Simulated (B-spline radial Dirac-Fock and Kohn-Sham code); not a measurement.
# Subshell photoionisation cross sections of Mt⁷⁺ against photon energy

System: meitnerium as Mt⁷⁺, [Rn] 5f14 6d2 (predicted ground configuration).

Input of the calculation (task.json; shells as n, l, electrons):

```json
{"items": [{
  "Z": 109,
  "q": 7,
  "cfg": [[1, 0, 2], [2, 0, 2], [2, 1, 6], [3, 0, 2], [3, 1, 6], [3, 2, 10], [4, 0, 2], [4, 1, 6], [4, 2, 10], [4, 3, 14], [5, 0, 2], [5, 1, 6], [5, 2, 10], [5, 3, 14], [6, 0, 2], [6, 1, 6], [6, 2, 2]],
  "A": 277,
  "rrms": 6.0196,
  "do": ["binding", "quiet", "photo", "scan"],
  "hv": [26.5, 27.4, 32.6, 54.9, 72.7, 105.0, 158.0, 165.0, 168.0, 240.0, 703.0, 825.0, 3110.0, 3500.0, 4320.0, 4790.0, 5860.0, 7840.0, 23700.0, 38700.0, 51200.0, 57500.0, 102000.0, 132000.0]
}]}
```

Run with: `python xray_run.py task.json out`

Level of theory: independent-particle photoionisation in a Dirac-Hartree-Slater potential with a Latter tail, all multipoles, thresholds from Dirac-Fock ΔSCF; a radial atomic solver. Values are in kb per electron; a dash marks an energy below the computed threshold.

```tsv
hν (eV)	1s	2p1/2	4p1/2	4d5/2	6d5/2
105	–	–	–	–	143
158	–	–	–	–	32.3
165	–	–	–	–	28.2
168	–	–	–	–	26.6
240	–	–	–	–	11.0
703	–	–	–	–	5.39
825	–	–	–	–	4.66
3110	–	–	3.92	17.8	0.643
3500	–	–	3.80	14.2	0.507
4320	–	–	3.41	9.19	0.326
4790	–	–	3.17	7.32	0.259
5860	–	–	2.66	4.61	0.163
7840	–	–	1.90	2.23	0.0792
23700	–	–	0.309	0.0860	0.00325
38700	–	2.15	0.112	0.0166	0.000640
51200	–	1.12	0.0603	0.00624	0.000243
57500	–	0.842	0.0463	0.00413	0.000161
102000	–	0.196	0.0118	0.000518	2.05e-05
132000	–	0.0999	0.00620	0.000202	8.06e-06
```

At 132000 eV the multipoles beyond E1 give 29.3 % of 2p1/2, 26.9 % of 4p1/2, 61.2 % of 4d5/2, 60.9 % of 6d5/2.

Run: 11 s of CPU time on 1 thread of Neoverse-N1 (shared host), peak memory 0.44 GiB.
